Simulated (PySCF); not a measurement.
Field gradients from PBE0/pcSseg-1 densities (PySCF, non-relativistic) at PBE0-D3(BJ)/def2-SVP geometries, isolated species, one conformer each; χzz is the principal value of largest magnitude, with Q(17O) = −0.0256 b, Q(14N) = 0.02044 b. Where η is near 1, a small change in the tensor can flip the sign of χzz. The basis is small and wasn't made for field gradients, so the couplings can be 20 % off.

Problem. These 17O couplings (χzz in MHz, η) are listed in rising order: (-12.01, 0.99); (-10.54, 0.11); (-8.705, 0.69); (7.728, 0.71); (9.605, 0.05). Assign them to: O4 (ester single-bonded oxygen) in `[CH2:1]=[C:2]([Br:3])[O:4][CH:5]=[O:6]`; the silanol oxygen of `O[Si@]([SiH3])([GeH3])CCl`; the amide oxygen of `O=C1C[C@H](C(F)F)CCN1`; the ether oxygen of `C=CC[C@@H]1N=CC[C@H]1OC`; the enolate oxygen of `N#CC/C=C\[O-]`.

Solution. -12.01 MHz, η 0.99: the ether oxygen of `C=CC[C@@H]1N=CC[C@H]1OC`; -10.54 MHz, η 0.11: O4 (ester single-bonded oxygen) in `[CH2:1]=[C:2]([Br:3])[O:4][CH:5]=[O:6]`; -8.705 MHz, η 0.69: the silanol oxygen of `O[Si@]([SiH3])([GeH3])CCl`; 7.728 MHz, η 0.71: the enolate oxygen of `N#CC/C=C\[O-]`; 9.605 MHz, η 0.05: the amide oxygen of `O=C1C[C@H](C(F)F)CCN1`.

Problem. These 14N couplings (χzz in MHz, η) are listed in rising order: (-5.699, 0.00); (-5.074, 0.34); (-4.773, 0.10); (-3.941, 0.04); (-1.847, 0.00). Assign them to: the nitrile nitrogen of `N#CC/C=C\[O-]`; the amide nitrogen of `O=C1C[C@H](C(F)F)CCN1`; the isocyanide nitrogen of `[C-]#[N+][Ga]`; the imine nitrogen of `C=CC[C@@H]1N=CC[C@H]1OC`; the cyano nitrogen of `N#[C][Ga]`.

Solution. -5.699 MHz, η 0.00: the cyano nitrogen of `N#[C][Ga]`; -5.074 MHz, η 0.34: the imine nitrogen of `C=CC[C@@H]1N=CC[C@H]1OC`; -4.773 MHz, η 0.10: the amide nitrogen of `O=C1C[C@H](C(F)F)CCN1`; -3.941 MHz, η 0.04: the nitrile nitrogen of `N#CC/C=C\[O-]`; -1.847 MHz, η 0.00: the isocyanide nitrogen of `[C-]#[N+][Ga]`.

All sites together:

| nucleus | site | Vzz (au) | η | χzz (MHz) |
| --- | --- | --- | --- | --- |
| 17O | O4 (ester single-bonded oxygen) in [CH2:1]=[C:2]([Br:3])[O:4][CH:5]=[O:6] | 1.752 | 0.11 | -10.54 |
| 17O | the silanol oxygen of O[Si@]([SiH3])([GeH3])CCl | 1.447 | 0.69 | -8.705 |
| 17O | the amide oxygen of O=C1C[C@H](C(F)F)CCN1 | -1.597 | 0.05 | 9.605 |
| 17O | the ether oxygen of C=CC[C@@H]1N=CC[C@H]1OC | 1.997 | 0.99 | -12.01 |
| 17O | the enolate oxygen of N#CC/C=C\[O-] | -1.285 | 0.71 | 7.728 |
| 14N | the nitrile nitrogen of N#CC/C=C\[O-] | -0.821 | 0.04 | -3.941 |
| 14N | the amide nitrogen of O=C1C[C@H](C(F)F)CCN1 | -0.994 | 0.10 | -4.773 |
| 14N | the isocyanide nitrogen of [C-]#[N+][Ga] | -0.385 | 0.00 | -1.847 |
| 14N | the imine nitrogen of C=CC[C@@H]1N=CC[C@H]1OC | -1.057 | 0.34 | -5.074 |
| 14N | the cyano nitrogen of N#[C][Ga] | -1.187 | 0.00 | -5.699 |

Run times: 7 timed runs behind this (PBE0/pcSseg-1 NMR shielding; inputs of 3 to 23 atoms) needed 3.2 to 40 s of wall time each (median 9.9 s), on one thread of Arm Neoverse V1 (where recorded). Some hosts were shared with other jobs.
